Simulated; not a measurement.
Species: Fm I. Configuration: [Rn] 5f12 7s2. All-electron calculation, scalar-relativistic Kohn-Sham, PBE, spin-polarised, spherical densities, finite nucleus; open shells are filled with parallel spins first (spin-orbit coupling, left out, can overturn this in heavy ions); Fermi nuclear charge, rms radius 5.89 fm (estimated from 0.836 A^(1/3) + 0.57 fm). Program: a radial shooting solver on a logarithmic mesh with Libxc functionals.

Unscreened Slater integrals over Kohn-Sham orbitals (cm^-1). They are taken over the spin-up orbitals.

| integral | value |
|---|---|
| F0(7s,7s) | 51678 |
| F0(7s,5f) | 66385 |
| G3(7s,5f) | 3143.0 |
| F0(7s,6p) | 64588 |
| G1(7s,6p) | 6062.1 |
| F0(5f,5f) | 180990 |
| F2(5f,5f) | 88408 |
| F4(5f,5f) | 57384 |
| F6(5f,5f) | 42032 |
| F0(5f,6p) | 140290 |
| F2(5f,6p) | 60145 |
| G2(5f,6p) | 38956 |
| G4(5f,6p) | 28557 |
| F0(6p,6p) | 123260 |
| F2(6p,6p) | 66940 |

Derived for the open shells (J is the average intra-shell exchange parameter used in DFT+U). 5f: F4/F2 = 0.649, F6/F2 = 0.475, J = (286 F2 + 195 F4 + 250 F6)/6435 = 7301 cm^-1.

The calculation behind this took 0.41 s (wall time) on one thread (processor not recorded).
